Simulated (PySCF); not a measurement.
Job file and geometry (Å, from GFN2-xTB) of an NMR shielding run on `BrB1CCCCOC1`, C5H10BBrO, PySCF, GIAO PBE0/pcSseg-1 NMR shielding, non-relativistic, gas phase; density fitting, a coarse starting grid and PySCF grid level 2 are the driver's defaults:

```
$ OMP_NUM_THREADS=1 python probes_run.py task.json out

{"job": {"kind": "nmr", "xc": "PBE0", "basis": "pcSseg-1"}, "charge": 0, "multiplicity": 1}
Br     1.717744     3.055494    -0.154088
B      0.871439     1.412970     0.197594
C     -0.698170     1.364705     0.351573
C     -1.416135     0.274159    -0.464565
C     -1.108772    -1.146548     0.002689
C      0.331432    -1.606237    -0.250329
O      1.269961    -1.101481     0.670039
C      1.829236     0.160540     0.338487
H     -1.154201     2.327670     0.101638
H     -0.931019     1.183632     1.408587
H     -1.152402     0.374502    -1.520858
H     -2.493555     0.435991    -0.381187
H     -1.773126    -1.836725    -0.521841
H     -1.308767    -1.233303     1.072450
H      0.379969    -2.692916    -0.129095
H      0.630891    -1.359797    -1.279546
H      2.566100     0.342045     1.133521
H      2.430618     0.051615    -0.586727
```

**Question.** What does the program print?

**Answer.** 
```
coarse grid: 68312 points
cycle   1  E = -2869.7684747679  dE = -2.231e-01  |g| = 9.040e-01  |ddm| = 3.817e+00
cycle   2  E = -2869.7058039260  dE =  6.267e-02  |g| = 9.140e-01  |ddm| = 1.369e+00
cycle   3  E = -2869.8405603291  dE = -1.348e-01  |g| = 2.539e-01  |ddm| = 1.055e+00
cycle   4  E = -2869.8514229573  dE = -1.086e-02  |g| = 4.802e-02  |ddm| = 2.031e-01
cycle   5  E = -2869.8517829626  dE = -3.600e-04  |g| = 1.500e-02  |ddm| = 4.504e-02
cycle   6  E = -2869.8518351482  dE = -5.219e-05  |g| = 2.579e-03  |ddm| = 1.540e-02
cycle   7  E = -2869.8518365932  dE = -1.445e-06  |g| = 1.082e-03  |ddm| = 3.561e-03
final grid: 145256 points
cycle   8  E = -2869.8518450800  dE =  1.314e-07  |g| = 1.385e-03  |ddm| = 3.015e-03
cycle   9  E = -2869.8518446369  dE =  4.432e-07  |g| = 1.884e-03  |ddm| = 3.304e-03
cycle  10  E = -2869.8518456261  dE = -9.893e-07  |g| = 1.377e-04  |ddm| = 1.939e-03
cycle  11  E = -2869.8518456297  dE = -3.559e-09  |g| = 1.279e-05  |ddm| = 1.060e-04
cycle  12  E = -2869.8518456297  dE = -3.274e-11  |g| = 7.671e-06  |ddm| = 1.935e-05
converged SCF energy = -2869.8518456297

GIAO shielding tensors (ppm)
atom      isotropic    diamagn.    paramagn.     s11        s22        s33       span
  0 Br    2160.795    3124.159    -963.364   1551.171   2254.614   2676.599   1125.427
  1 B       14.226     187.032    -172.806    -55.435     -0.537     98.650    154.085
  2 C      149.271     249.981    -100.710    138.588    148.180    161.046     22.458
  3 C      157.859     246.570     -88.711    149.436    152.358    171.783     22.348
  4 C      147.077     248.136    -101.059    138.602    148.164    154.464     15.861
  5 C      108.379     244.588    -136.209     81.944     94.642    148.550     66.606
  6 O      288.945     395.772    -106.827    260.152    282.504    324.179     64.028
  7 C      105.570     245.449    -139.879     78.699     82.175    155.834     77.135
  8 H       29.449      29.919      -0.470     23.990     30.205     34.150     10.160
  9 H       30.022      30.215      -0.193     26.292     29.426     34.349      8.057
 10 H       30.406      30.997      -0.591     26.663     29.403     35.152      8.489
 11 H       29.716      29.886      -0.169     23.852     28.649     36.649     12.797
 12 H       29.908      30.171      -0.263     24.784     28.502     36.438     11.654
 13 H       29.927      30.889      -0.962     26.722     28.462     34.597      7.875
 14 H       27.336      28.907      -1.571     21.784     27.467     32.756     10.972
 15 H       28.751      30.593      -1.842     24.565     28.745     32.944      8.379
 16 H       27.119      27.678      -0.559     21.598     27.667     32.092     10.494
 17 H       27.610      28.147      -0.537     21.858     28.336     32.637     10.779
```

Relativistic effects, spin–orbit coupling among them, are left out; they matter for Br and for the light atoms bonded to it.

Size and cost of the density-fitted run: 210 basis functions, 73 s wall time on 1 thread of an Arm Neoverse V1, shared host; peak memory 1 GiB.
